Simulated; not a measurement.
Relaxation of C₃H₁₁BSi (16 atoms, charge 0, multiplicity 1), to a largest force component of 0.015 eV/Å in at most 40 steps.

The calculation used an electronic-structure code, RKS PBE-D4/6-31G.

```xyz
16
Properties=species:S:1:pos:R:3:forces:R:3
B 0.188 0.880 -1.820 -0.80 2.24 -0.79
Si 0.553 -0.280 -0.367 0.59 -0.42 -0.08
C 2.204 0.156 0.309 2.19 0.68 1.79
C -0.654 -0.103 0.986 -3.18 0.39 1.24
C -2.096 -0.581 0.491 0.18 1.57 1.62
H 0.076 2.104 -1.640 0.16 -0.63 -0.16
H -0.035 0.494 -2.908 0.00 -0.13 -0.79
H 0.615 -1.646 -0.865 -0.04 -1.31 -0.17
H 2.230 1.216 0.739 -0.03 -1.02 -0.58
H 3.003 0.055 -0.451 0.00 0.12 0.22
H 2.471 -0.534 1.179 -0.21 0.56 -0.82
H -0.394 -0.726 1.871 0.13 0.39 -0.14
H -0.830 0.974 1.295 0.69 -0.81 -0.03
H -2.469 0.067 -0.322 0.05 -0.20 -0.11
H -2.833 -0.496 1.341 0.40 -0.05 -0.53
H -2.053 -1.602 0.206 -0.11 -1.37 -0.67
```

Question: Where does it end, and by what steps?

Answer: The run ended unconverged. The force dipped under the threshold on the way, but the program's further checks kept it going. Limits of this set-up: no polarisation functions. After 39 steps the energy has fallen by 0.697 eV; H6 moved furthest, 1.51 Å.

```
step  energy less start (eV)  largest force component (eV/Å)  accepted
   0                  0.0000                           3.183       yes
   2                 -0.6497                           0.421       yes
   4                 -0.6681                           0.062       yes
   6                 -0.6693                           0.017       yes
   8                 -0.6696                           0.013       yes
  10                 -0.6689                           0.096        no
  12                 -0.6699                           0.019       yes
  14                 -0.6701                           0.060       yes
  16                 -0.6697                           0.132        no
  18                 -0.6718                           0.061       yes
  20                 -0.6723                           0.053       yes
  22                 -0.6726                           0.186        no
  24                 -0.6750                           0.022       yes
  26                 -0.6763                           0.086       yes
  28                 -0.6767                           0.214        no
  30                 -0.6809                           0.039       yes
  32                 -0.6846                           0.123       yes
  34                 -0.6903                           0.094       yes
  36                 -0.6943                           0.037       yes
  38                 -0.6963                           0.065       yes
  39                 -0.6972                           0.020       yes
```

```xyz
16
Properties=species:S:1:pos:R:3
B 0.113 0.932 -1.968
Si 0.571 -0.191 -0.349
C 2.356 0.086 0.332
C -0.745 -0.096 1.074
C -2.161 -0.485 0.606
H -1.024 1.251 -2.222
H 0.961 1.272 -2.757
H 0.504 -1.624 -0.903
H 2.462 1.102 0.749
H 3.098 -0.037 -0.475
H 2.581 -0.641 1.130
H -0.409 -0.762 1.891
H -0.741 0.930 1.488
H -2.509 0.173 -0.209
H -2.895 -0.413 1.430
H -2.185 -1.522 0.227
```

Time of the run: 2.9 min on 1 thread of Arm Neoverse V1 (shared host), peak memory 0.16 GiB.
